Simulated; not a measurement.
All-electron atom: Th35+ in [Kr] 4d10 4f9. Method: Dirac Kohn-Sham, BLYP, spin-unpolarised, spherical densities, point nucleus; open shells fill j = l - 1/2 first; computed with a radial shooting solver on a logarithmic mesh with Libxc functionals.

Spin-orbit splittings of the eigenvalues, e(l+1/2) - e(l-1/2), with zeta = 2 splitting/(2l+1) and mean radii in bohr:

2p: occ. 6; splitting (eV) 3438; zeta (eV) 2292; <r> j=l-1/2 0.04743; <r> j=l+1/2 0.05739
3p: occ. 6; splitting (eV) 792.3; zeta (eV) 528.2; <r> j=l-1/2 0.1426; <r> j=l+1/2 0.1604
3d: occ. 10; splitting (eV) 162.8; zeta (eV) 65.14; <r> j=l-1/2 0.1384; <r> j=l+1/2 0.1437
4p: occ. 6; splitting (eV) 220.3; zeta (eV) 146.8; <r> j=l-1/2 0.3203; <r> j=l+1/2 0.3519
4d: occ. 10; splitting (eV) 42.64; zeta (eV) 17.06; <r> j=l-1/2 0.3447; <r> j=l+1/2 0.3537
4f: occ. 9; splitting (eV) 11.88; zeta (eV) 3.394; <r> j=l-1/2 0.3317; <r> j=l+1/2 0.3357
5p: occ. 0; splitting (eV) 76.88; zeta (eV) 51.25; <r> j=l-1/2 0.6110; <r> j=l+1/2 0.6562
5d: occ. 0; splitting (eV) 15.04; zeta (eV) 6.016; <r> j=l-1/2 0.6740; <r> j=l+1/2 0.6860
5f: occ. 0; splitting (eV) 4.174; zeta (eV) 1.193; <r> j=l-1/2 0.7046; <r> j=l+1/2 0.7093

Run time: the run behind this took 0.13 s of wall time on one thread (processor not recorded).
